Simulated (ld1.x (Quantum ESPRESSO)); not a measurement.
## Pseudopotential generation for N: PAW, PBEsol, scalar-relativistic.

Input for ld1.x (Quantum ESPRESSO) 7.5:

```
&input
   title='N', zed=7., rel=1, dft='PBESOL', iswitch=3,
   config='[He] 2s2 2p3 3d-2',
   nld=3, rlderiv=1.25, eminld=-3.0, emaxld=5.0, deld=0.02
 /
 &inputp
   pseudotype=3, lpaw=.true., tm=.true., lloc=-1, rcloc=1.00,
   nlcc=.true., new_core_ps=.true.,
   which_augfun='BESSEL', rmatch_augfun=0.75,
   file_pseudopw='N.UPF', file_wfcaegen='ae.wfc', file_wfcncgen='nc.wfc', file_beta='beta', file_chi='chi', file_wfcusgen='us.wfc'
 /
5
2S  1  0   2.00   0.00  0.80  1.00  0.0
2S  1  0   0.00  -0.15  0.80  1.00  0.0
2P  2  1   3.00   0.00  0.95  1.15  0.0
2P  2  1   0.00   3.10  0.95  1.15  0.0
3D  3  2  -2.00   0.25  0.70  1.00  0.0
 &test
   configts(1)='2s2 2p3'
 /
```

Command:

```bash
ld1.x < N.in > N.out
```

The program printed (shortened: banner, matrices, multipoles, cross overlaps and the repeated all-electron block are left out):

```
Program LD1 v.7.5

     !!!!!!!!!!!!!!!!!!! WARNING !!!!!!!!!!!!!!!!!!!!!!!
     Message from routine ld1_readin:
     US requires at least two energies per channel 3D
     !!!!!!!!!!!!!!!!!!!!!!!!!!!!!!!!!!!!!!!!!!!!!!!!!!!
     --------------------------- All-electron run ----------------------------

     N
     scalar relativistic calculation

     atomic number is  7.00
     dft =PBESOL   lsd =0 sic =0 latt =0  beta=0.20 tr2=1.0E-14
     Exchange-correlation= PBESOL
                           (   1   4  10   8   0   0   0)
     mesh =1085 r(mesh) =  99.89202 a.u. xmin = -7.00 dx = 0.01250
     1 Ry =  13.60569312 eV, c = 137.03599908

     n l     nl                  e(Ry)          e(Ha)          e(eV)
     1 0     1S 1( 2.00)       -28.1565       -14.0782      -383.0885
     2 0     2S 1( 2.00)        -1.3565        -0.6782       -18.4557
     2 1     2P 1( 3.00)        -0.5171        -0.2586        -7.0361

     final scf error:  9.3E-15 reached in  32 iterations

     Etot =    -108.483644 Ry,     -54.241822 Ha,   -1475.995173 eV

     Ekin =     108.209120 Ry,      54.104560 Ha,    1472.260086 eV
     Encl =    -255.679607 Ry,    -127.839804 Ha,   -3478.698271 eV
     Eh   =      51.672015 Ry,      25.836008 Ha,     703.033584 eV
     Exc  =     -12.685173 Ry,      -6.342587 Ha,    -172.590572 eV

     normalization and overlap integrals

     s(1S/1S) =  1.000000  <r> =   0.2302  <r2> =    0.0717  r(max) =   0.1483
     s(2S/2S) =  1.000000  <r> =   1.3234  <r2> =    2.1269  r(max) =   1.0167
     s(2P/2P) =  1.000000  <r> =   1.4836  <r2> =    2.9125  r(max) =   0.9793

     ------------------------ End of All-electron run ------------------------

     --------------------- Generating PAW atomic setup --------------------

      Generating local potential from pseudized AE potential:
      Matching radius rcloc =   1.0000

      Local pseudo, rcloc= 1.004 Estimated cut-off energy=    23.91 Ry

      Computing core charge for nlcc:

       r > 0.41 : true rho core
      Core charge pseudized with two Bessel functions
      Integrated core pseudo-charge :   1.27
      Wfc-us  2S rcutus= 1.004  Estimated cut-off energy=    43.94 Ry
      Wfc-us  2S rcutus= 1.004  Estimated cut-off energy=    46.09 Ry
      Wfc-us  2P rcutus= 1.138  Estimated cut-off energy=    58.52 Ry
      Wfc-us  2P rcutus= 1.138  Estimated cut-off energy=    76.97 Ry
      Wfc-us  3D rcutus= 1.004  Estimated cut-off energy=   100.75 Ry

     Required augmentation: BESSEL   radius:    0.750000
     Suggested rho cutoff for augmentation: 175.01 Ry

     Estimated PAW energy =  -27.169503 Ryd

     ------------------- End of pseudopotential generation -------------------

     Computing logarithmic derivative in   1.24964
     Computing logarithmic derivative in   1.24964
     Computing the partial wave expansion
     R is outside the sphere for l=    0 j= 0.00
     R is outside the sphere for l=    0 j= 0.00
     R is outside the sphere for l=    1 j= 0.00
     R is outside the sphere for l=    1 j= 0.00
     R is outside the sphere for l=    2 j= 0.00

     ---------------------- Testing the pseudopotential ----------------------

     N
     scalar relativistic calculation

     atomic number is  7.00   valence charge is  5.00
     dft = SLA  PW   PSX  PSC   lsd =0 sic =0 latt =0  beta=0.20 tr2=1.0E-14
     mesh =1085 r(mesh) =  99.89202 xmin = -7.00 dx = 0.01250

     n l     nl             e AE (Ry)        e PS (Ry)    De AE-PS (Ry)
     1 0     2S   1( 2.00)       -1.35647       -1.35648        0.00002
     2 1     2P   1( 3.00)       -0.51714       -0.51715        0.00001

     eps = 7.1E-17  iter =  4

     Etot =    -108.483644 Ry,     -54.241822 Ha,   -1475.995173 eV
     Etotps =   -27.169555 Ry,     -13.584777 Ha,    -369.660627 eV

     Ekin =      20.386542 Ry,      10.193271 Ha,     277.373040 eV
     Encl =     -51.185075 Ry,     -25.592538 Ha,    -696.408425 eV
     Ehrt =      16.314150 Ry,       8.157075 Ha,     221.965313 eV
     Ecxc =     -12.685172 Ry,      -6.342586 Ha,    -172.590556 eV
     (Ecc =      -3.401372 Ry,      -1.700686 Ha,     -46.278019 eV)

     ---------------------- End of pseudopotential test ----------------------
```

Generation and configuration tests took about 1.1 s on one core of a shared server CPU.

Transferability test of the new file with ld1.x, input:

```
&input
   title='N', zed=7., rel=1, dft='PBESOL', iswitch=2,
   config='[He] 2s2 2p3 3d-2'
 /
 &test
   file_pseudo='N.UPF', nconf=8,
   configts(1)='2s2 2p3',
   configts(2)='2s2 2p2',
   configts(3)='2s2 2p1',
   configts(4)='2s2 2p0',
   configts(5)='2s1 2p4',
   configts(6)='2s2 2p3.3',
   configts(7)='2s2 2p2.5',
   configts(8)='2s1 2p0'
 /
```

```bash
ld1.x < N.test.in > N.test.out
```

Pseudopotential blocks of its output, shortened (energy terms left out):

```
     ---------------------- Testing the pseudopotential ----------------------

     n l     nl             e AE (Ry)        e PS (Ry)    De AE-PS (Ry)
     1 0     2S   1( 2.00)       -1.35647       -1.35648        0.00002
     2 1     2P   1( 3.00)       -0.51714       -0.51715        0.00001

     eps = 6.7E-17  iter =  4

     Etot =    -108.483644 Ry,     -54.241822 Ha,   -1475.995173 eV
     Etotps =   -27.169555 Ry,     -13.584777 Ha,    -369.660627 eV

     ---------------------- End of pseudopotential test ----------------------

          ---------------------- Testing the pseudopotential ----------------------

     n l     nl             e AE (Ry)        e PS (Ry)    De AE-PS (Ry)
     1 0     2S   1( 2.00)       -2.37440       -2.37444        0.00004
     2 1     2P   1( 2.00)       -1.51394       -1.51395        0.00001

     eps = 1.2E-16  iter =  9

     Etot =    -107.489880 Ry,     -53.744940 Ha,   -1462.474315 eV
     Etotps =   -26.175748 Ry,     -13.087874 Ha,    -356.139192 eV
     dEtot_ae =       0.993765 Ry
     dEtot_ps =       0.993807 Ry,   Delta E=      -0.000043 Ry

     ---------------------- End of pseudopotential test ----------------------

          ---------------------- Testing the pseudopotential ----------------------

     n l     nl             e AE (Ry)        e PS (Ry)    De AE-PS (Ry)
     1 0     2S   1( 2.00)       -3.59861       -3.59887        0.00026
     2 1     2P   1( 1.00)       -2.74620       -2.74636        0.00016

     eps = 7.5E-17  iter =  9

     Etot =    -105.377725 Ry,     -52.688863 Ha,   -1433.736992 eV
     Etotps =   -24.063475 Ry,     -12.031737 Ha,    -327.400253 eV
     dEtot_ae =       3.105919 Ry
     dEtot_ps =       3.106080 Ry,   Delta E=      -0.000161 Ry

     ---------------------- End of pseudopotential test ----------------------
```

The test run then stopped with an error in new_paw_hamiltonian: “negative rho”.
